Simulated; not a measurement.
All-electron atom: Og in [Rn] 5f14 6d10 7s2 7p6 (a chosen configuration; the ground configuration is not known).

Method: scalar-relativistic Kohn-Sham, PBE, spin-unpolarised, spherical densities, point nucleus; computed with a radial shooting solver on a logarithmic mesh with Libxc functionals.

Energy parts (hartree):
part                        energy
total                  -54493.0261
kinetic                 79189.8683
electron-nucleus      -151770.6896
Hartree                 18849.3361
exchange-correlation     -761.5409

Orbitals (lengths in bohr, moments of r in powers of bohr):
| orbital | occ. | eigenvalue (hartree) | <1/r> |
|---|---|---|---|
| 1s | 2 | -8307.749 | 229.9 |
| 2s | 2 | -1742.681 | 53.72 |
| 2p | 6 | -1231.830 | 33.77 |
| 3s | 2 | -472.9521 | 18.52 |
| 3p | 6 | -338.1765 | 13.25 |
| 3d | 10 | -269.5910 | 11.78 |
| 4s | 2 | -139.3138 | 7.967 |
| 4p | 6 | -96.02378 | 6.066 |
| 4d | 10 | -70.00512 | 5.388 |
| 4f | 14 | -46.96695 | 5.006 |
| 5s | 2 | -38.61024 | 3.771 |
| 5p | 6 | -24.06133 | 2.937 |
| 5d | 10 | -14.37747 | 2.518 |
| 6s | 2 | -8.32192 | 1.769 |
| 5f | 14 | -5.67774 | 2.112 |
| 6p | 6 | -4.10590 | 1.331 |
| 6d | 10 | -1.32117 | 0.9989 |
| 7s | 2 | -1.05199 | 0.7377 |
| 7p | 6 | -0.26053 | 0.4680 |

The highest occupied level is 7p at -7.089 eV. The density falls to 0.001 e/bohr^3 at r = 4.78 bohr.

The run behind this took 0.22 s (wall time) on one thread (processor not recorded).
